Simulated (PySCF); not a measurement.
**Ionisation energy along the 11-electron series**

Calculated with PySCF 2.14 and a two-component X2C-1e Hamiltonian (Gaussian nucleus, no Breit or QED terms), each ion in its own even-tempered basis scaled to its charge; GMP2 freezes 1s2 and drops the highest virtual spinors. Values in eV. NIST values: (m) measured, (s) semi-empirical, (t) theoretical.

| ion | configuration | GHF (spin-free) | GMP2 (spin-free) | GHF (screened spin-orbit) | GMP2 (screened spin-orbit) | NIST |
| --- | --- | --- | --- | --- | --- | --- |
| Bh⁹⁶⁺ | [Ne] 3s1 | 18015.1 | 18016.1 | 18007.2 | 18008.2 | 18000 ± 400 (t) |
| Mt⁹⁸⁺ | [Ne] 3s1 | 18941.1 | 18942.1 | 18931.9 | 18933.0 | 18900 ± 500 (t) |

Problem. Fill in the row of Hs⁹⁷⁺.

Solution. configuration: [Ne] 3s1; GHF (spin-free): 18472.9; GMP2 (spin-free): 18474.0; GHF (screened spin-orbit): 18464.4; GMP2 (screened spin-orbit): 18465.4; NIST: 18400 ± 400 (t).
